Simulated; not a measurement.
ZnMe(CN) (C₂H₃NZn). Charge 0, multiplicity 3. Geometry B3LYP-D4/def2-SVP, that of the neutral singlet; atoms count from 1.

```tsv
atom	x (Å)	y (Å)	z (Å)
Zn1	-0.022	0.235	-0.504
C2	0.054	-0.583	1.248
H3	0.557	-1.561	1.200
H4	-0.960	-0.737	1.651
H5	0.610	0.055	1.953
C6	-0.097	1.049	-2.248
N7	-0.143	1.541	-3.301
```

At PBE0-D4/def2-TZVP a singlet of charge 0 lies 5.71 eV below the triplet at the same geometry.

Estimate the Mulliken populations from the PBE0/def2-TZVP orbitals of the program.


```csv
atom,charge (e),spin (α − β),d electrons
Zn1,0.31,0.28,10.00
C2,-0.57,-0.02,–
H3,0.14,0.00,–
H4,0.14,0.00,–
H5,0.14,0.00,–
C6,-0.21,0.81,–
N7,0.04,0.93,–
```
Mulliken values depend strongly on the basis.

Where does the spin sit?

Summed by element: Zn 0.28, C 0.79, H 0.00, N 0.93, of 2 unpaired in all. Largest on single atoms: N7 0.93, C6 0.81, Zn1 0.28.

And the Mayer bond orders between heavy atoms (over 0.3)?

Zn1–C2 0.99 (1.93 Å); Zn1–C6 1.04 (1.93 Å); C6–N7 1.91 (1.16 Å).
